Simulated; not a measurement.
The structure below was handed to an optimiser as a first guess. C3H10Si (intended: SMILES CC[SiH2]C), torsions set: C1-C2-Si3-C4 = 180 deg, H5-C1-C2-Si3 = -120 deg, C2-Si3-C4-H12 = 180 deg.

```xyz
14

C      0.6458     1.2573    -1.6030
C      0.0531     0.9524    -0.2334
Si     0.0014    -0.8938     0.0893
C     -0.7294    -1.2349     1.7737
H      1.5538     1.8847    -1.4812
H     -0.0850     1.8136    -2.2272
H      0.9324     0.3163    -2.1192
H      0.6726     1.4331     0.5527
H     -0.9787     1.3581    -0.1737
H     -0.8109    -1.5537    -0.9434
H      1.3708    -1.4266     0.0444
H     -0.7537    -2.3297     1.9509
H     -1.7613    -0.8303     1.8159
H     -0.1108    -0.7466     2.5542
```
Charge 0, spin multiplicity 1.

Problem. Describe the outcome of relaxing it with PBE0/def2-TZVP, restricted as run.

Solution. After 6 energy evaluations the energy has fallen by 2.42 kcal/mol and the intended bonds are there. The end point (Cs): first-order saddle, 223i cm⁻¹. The set torsions now read -180, -120, 180°. The lowest imaginary mode moves mainly H5, H6, H7. The symmetry of the start probably held the run here.
Displaced along the imaginary mode, the structure relaxes by a further 2.44 kcal/mol and now the bonds are those of the previous point (now against before: another conformation, H–C–C–Si torsions 60/180° against 0/120°). The end point (Cs): minimum. The set torsions now read 180, -60, -180°.

Final geometry:
Distances (Å): C1–C2 1.526, C1–H5 1.093, C1–H6 1.093, C1–H7 1.093, C2–Si3 1.879, C2–H8 1.096, C2–H9 1.096, Si3–C4 1.873, Si3–H10 1.493, Si3–H11 1.493, C4–H12 1.092, C4–H13 1.093, C4–H14 1.093; angles (°): C2–C1–H5 111.4, C2–C1–H6 111.7, C2–C1–H7 111.4, H5–C1–H6 107.4, H5–C1–H7 107.2, H6–C1–H7 107.4, C1–C2–Si3 113.9, C1–C2–H8 110.3, C1–C2–H9 110.3, Si3–C2–H8 108.1, Si3–C2–H9 108.1, H8–C2–H9 105.9, C2–Si3–C4 112.1, C2–Si3–H10 109.2, C2–Si3–H11 109.1, C4–Si3–H10 109.6, C4–Si3–H11 109.6, H10–Si3–H11 107.1, Si3–C4–H12 110.9, Si3–C4–H13 111.0, Si3–C4–H14 111.0, H12–C4–H13 107.9, H12–C4–H14 107.9, H13–C4–H14 108.0.

Bonds are judged by distance (1.2 times the sum of covalent radii, 1.32 for bridging hydrogen, 1.5 where pieces are held stiffly; atoms across a flat four-ring of two O, N, S or halogen bridges, and doubly bridged s-block atoms, are not joined).
